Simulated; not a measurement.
`CB([SiH3])Br` + NH₃ → `CB(N)Br` + SiH₄ at 600 K and 1 bar (cleavage of the B–Si bond).

Calculated with an electronic-structure code (gas phase, PBE0-D4/def2-TZVP geometries, no zero-point term in ΔE). CBS: MP2 limit from def2 TZ/QZ plus the TZ coupled-cluster correction, frozen cores. This one scheme is used for every species. For Br outer-core shells are correlated without core-valence functions, which leaves a few kJ/mol of doubt a bond. Scalar relativity is left out up to krypton. Each species was taken in one conformer, which may not be the lowest.

```csv
species,CCSD(T)/CBS energy (Eh),H − E (kJ/mol),S (J/(mol·K))
`CB([SiH3])Br`,-2928.88044,232.2,455.6
NH₃,-56.50880,112.4,219.5
`CB(N)Br`,-2693.98242,231.4,391.7
SiH₄,-291.46306,108.7,242.3
```

H − E and S are ideal-gas, rigid-rotor, harmonic terms from PBE0-D4/def2-TZVP, for one conformer and one mirror image of each species. 1 Eh = 2625.50 kJ/mol, R = 8.31446 J/(mol·K).

Problem. By hand: ΔE, ΔH, ΔS and ΔG.

Solution. ΔE = (-2693.98242) + (-291.46306) − (-2928.88044) − (-56.50880) = -0.05624 Eh = -147.7 kJ/mol. Δ(H − E) = 231.4 + 108.7 − 232.2 − 112.4 = -4.5, so ΔH = -152.2 kJ/mol. ΔS = 391.7 + 242.3 − 455.6 − 219.5 = -41.1 J/(mol·K). ΔG = -152.2 − 600 × (-41.1)/1000 = -127.5 kJ/mol.

Problem. By hand: the equilibrium constant, and the temperature at which ΔG would vanish if ΔH and ΔS stayed fixed.

Solution. log₁₀ K = −ΔG/(RT ln 10) = 11.1. ΔG = 0 at ΔH/ΔS = 3703 K, far beyond where these terms or the molecules hold.

ΔH outweighs TΔS. A doubt of 5 kJ/mol in ΔE shifts log₁₀ K by 0.4 here. Other conformers and mirror images would add mixing entropy, several J/(mol·K) or more a flexible species. Modes under 60 cm⁻¹, often nearly free rotors, make the harmonic entropy too high. These are equilibria of isolated gas molecules and say nothing of rates. Largest T1 diagnostic: 0.011 (customary marks: 0.02 for closed shells, 0.045 for open ones).

Wall-clock times of runs on species here (4 to 10 atoms): PBE0-D4/def2-TZVP relaxation (4 runs), 2 to 38 s each; PBE0-D4/def2-TZVP vibrational analysis (4 runs), 7.5 to 79 s each. They ran on 2 to 4 threads of various AMD EPYC processors (where recorded). Some hosts were shared with other jobs. The program was a development build.
